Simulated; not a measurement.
Task: All-electron atom: Fm62+ in [Kr] 4d2 (the NIST ground configuration). Calculated with a radial shooting solver on a logarithmic mesh with Libxc functionals: scalar-relativistic Kohn-Sham, PBE, spin-polarised, spherical densities, finite nucleus; open shells are filled with parallel spins first (spin-orbit coupling, left out, can overturn this in heavy ions); Fermi nuclear charge, rms radius 5.89 fm (estimated from 0.836 A^(1/3) + 0.57 fm). Some entries of the table are withheld. Estimate them.

orbital  occ.  eigenvalue (eV)  <r> (bohr)
1s up       1        -146261.0     0.01200
1s down     1        -146260.9     0.01200
2s up       1        -31239.11     0.05028
2s down     1        -31235.60     0.05028
2p up       3        -25838.02     0.04806
2p down     3        -25834.90     0.04805
3s up       1        -10693.39      0.1286
3s down     1        -10691.54      0.1286
3p up       3        -9206.154      0.1341
3p down     3        -9204.073      0.1341
3d up       5        -8117.241      0.1220
3d down     5        -8114.129      0.1220
4s up       1              (1)         (2)
4s down     1              (3)         (4)
4p up       3        -4509.461      0.2730
4p down     3        -4500.016      0.2731
4d up       2        -4075.965      0.2707
4d down     0        -4066.509      0.2708

Result: 
(1) 4s up eigenvalue (eV): -5054.521
(2) 4s up <r> (bohr): 0.2577
(3) 4s down eigenvalue (eV): -5044.925
(4) 4s down <r> (bohr): 0.2577

The calculation behind this took 0.21 s of wall time on one thread (processor not recorded).
